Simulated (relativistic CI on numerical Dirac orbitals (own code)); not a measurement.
## Sensitivity of the levels of Hs⁸⁸⁺ to α and to the nuclear radius

Computed by Dirac-Coulomb-Breit CI, separate exchange-only KLI orbitals for each configuration, derivatives by finite differences, unscaled Slater integrals, QED left out (own radial code, finite nucleus).

Configurations in the expansion (outside the closed core [Ne]): 3s2 3p6 3d2, 3s2 3p5 3d3, 3s 3p6 3d3, 3s2 3p6 3d 4s, 3s2 3p6 3d 4p, 3s2 3p6 4s2. Double excitations out of closed p, d and f shells are left out; levels of such configurations are missing from the list, as are those of other unlisted configurations, and high levels can miss mixing partners.

With x = (α/α₀)² − 1 an excitation energy changes as ω = ω₀ + qx; K = 2q/ω₀ is the relative enhancement. Terms are leading LS components, so labels can repeat. The field-shift factor is F = δν/δ⟨r²⟩ for the transition from the lowest level.

Lowest level 3s2 3p6 3d2 3F_2.

```tsv
Level	ω₀ (cm⁻¹)	q (cm⁻¹)	K	F (GHz/fm²)
3s2 3p6 3d2 3P_0	343835	52680	0.306	20.4
3s2 3p6 3d2 3F_3	3474414	3.692e+06	2.13	743
3s2 3p6 3d2 3P_2	3612513	3.698e+06	2.05	741
3s2 3p6 3d2 1G_4	3648808	3.674e+06	2.01	747
3s2 3p6 3d2 3P_1	3696842	3.731e+06	2.02	745
3s2 3p5 3d3 3D°_2	3719125	483700	0.26	582
3s2 3p5 3d3 3P°_1	3823255	512900	0.268	590
3s2 3p5 3d3 3F°_3	3841094	468700	0.244	585
3s2 3p5 3d3 3P°_0	3851007	511700	0.266	590
3s2 3p6 3d2 3F_4	7050384	7.386e+06	2.1	1490
3s2 3p5 3d3 5F°_3	7059392	4.152e+06	1.18	1320
3s2 3p5 3d3 5G°_4	7126032	4.134e+06	1.16	1320
3s2 3p5 3d3 3P°_2	7156284	4.156e+06	1.16	1320
```

At this charge energies of transitions that change n are usually good to better than 1 %, and those within a shell (Δn = 0) to a few per cent.
